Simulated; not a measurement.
The numbers below are computed, except where a source is named.
Pa42+, 49 electrons, occupied as [Kr] 4d10 4f3.

Code: a radial shooting solver on a logarithmic mesh with Libxc functionals. Model: Dirac Kohn-Sham, LB94 model potential, spin-unpolarised, spherical densities, finite nucleus; open shells fill j = l - 1/2 first; Fermi nuclear charge, rms radius 5.6995 fm.

Energy parts (eV):
| part | energy |
|---|---|
| kinetic | 874972.52 |
| electron-nucleus | -1749904.08 |
| Hartree | 172335.06 |
(The LB94 potential has no energy functional, so no total or exchange-correlation energy is given.)

Orbitals (lengths in bohr, moments of r in powers of bohr; <r^-3> diverges for s and p1/2; r(90%) holds 90 % of the orbital's charge):
| orbital | occ. | eigenvalue (eV) | <r^-3> | r(90%) | <1/r> |
|---|---|---|---|---|---|
| 1s1/2 | 2 | -114768.6 | - | 0.0256 | 120.2 |
| 2s1/2 | 2 | -22825.65 | - | 0.0907 | 30.34 |
| 2p1/2 | 2 | -22102.78 | - | 0.0786 | 30.37 |
| 2p3/2 | 4 | -18450.95 | 34150 | 0.0920 | 22.54 |
| 3s1/2 | 2 | -7070.115 | - | 0.219 | 11.11 |
| 3p1/2 | 2 | -6736.624 | - | 0.211 | 11.03 |
| 3p3/2 | 4 | -5889.077 | 8545 | 0.235 | 8.981 |
| 3d3/2 | 4 | -5350.865 | 1516 | 0.211 | 8.869 |
| 3d5/2 | 6 | -5177.474 | 1175 | 0.217 | 8.451 |
| 4s1/2 | 2 | -2955.340 | - | 0.443 | 5.021 |
| 4p1/2 | 2 | -2805.546 | - | 0.442 | 4.944 |
| 4p3/2 | 4 | -2554.747 | 2588 | 0.482 | 4.231 |
| 4d3/2 | 4 | -2315.027 | 451.4 | 0.478 | 4.105 |
| 4d5/2 | 6 | -2265.212 | 343.0 | 0.489 | 3.960 |
| 4f5/2 | 3 | -1971.090 | 92.31 | 0.460 | 3.780 |
| 4f7/2 | 0 | -1956.263 | 87.05 | 0.465 | 3.727 |

The highest occupied level is 4f5/2 at -1971.1 eV. For comparison, the ionisation energy in NIST's Atomic Spectra Database is 1980 eV (theoretical). In exact Kohn-Sham theory the highest level is minus the ionisation energy, but local and semilocal functionals leave it too shallow, through self-interaction and a potential that decays too fast; potentials with the right tail come closer. The electron density at the nucleus is 5.721e+06 e/bohr^3. Summed over all electrons, <r^2> = 2.991 bohr^2, which gives a Langevin (diamagnetic) susceptibility term of -2.37 x 10^-6 cm^3/mol. The density falls to 0.001 e/bohr^3 at r = 0.96 bohr.

Beside tabulated values, note that spin-unpolarised runs miss the spin-polarisation part of the exchange energy of open shells.

The calculation behind this needed 0.12 s of wall time on one thread (processor not recorded).
